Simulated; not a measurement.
Initial-state core-level shifts of the astatine ion At3+ when its valence configuration changes from [Hg] 6p2. Method: Dirac Kohn-Sham, LDA (Slater exchange, Perdew-Wang correlation), spin-unpolarised, spherical densities, finite nucleus; open shells are shared between the two j in proportion to 2j + 1; Fermi nuclear charge, rms radius 5.5391 fm; computed with a radial shooting solver on a logarithmic mesh with Libxc functionals. Shifts are changes of the shell-averaged eigenvalues in eV (positive: less bound); the change of the density at the nucleus, which sets a Mossbauer isomer shift, is in e/bohr^3, on a base of 3.489e+06.

| valence | 1s | 2s | 5s | 5p | density at nucleus |
|---|---|---|---|---|---|
| [Xe] 4f14 5d10 6s1 6p3 | -1.770 | -1.724 | -1.683 | -1.654 | -508.5 |
| [Xe] 4f14 5d9.5 6s2 6p2.5 | -3.630 | -3.778 | -3.252 | -3.059 | +65.4 |
| [Xe] 4f14 5d10 6p4 | -3.504 | -3.413 | -3.330 | -3.272 | -1035.6 |
| [Xe] 4f14 5d9.5 6s1 6p3.5 | -5.376 | -5.479 | -4.906 | -4.683 | -459.8 |
| [Xe] 4f13.5 5d10 6p4.5 | -15.105 | -15.943 | -9.145 | -8.266 | -858.1 |
| [Xe] 4f14 5d9.5 6p4.5 | -7.088 | -7.147 | -6.526 | -6.273 | -1003.5 |
| [Xe] 4f14 5d10 6s1.5 6p2.5 | -0.890 | -0.867 | -0.846 | -0.832 | -251.9 |
| [Xe] 4f14 5d9 6s2 6p3 | -7.279 | -7.582 | -6.495 | -6.105 | +132.4 |
| [Xe] 4f13 5d10 6p5 | -26.889 | -28.682 | -14.984 | -13.284 | -676.2 |

Timing: 10 timed runs behind this needed 0.21 to 0.22 s of wall time each (median 0.22 s), on one thread of Arm Neoverse N1. The hosts were shared with other jobs, which can slow a run.
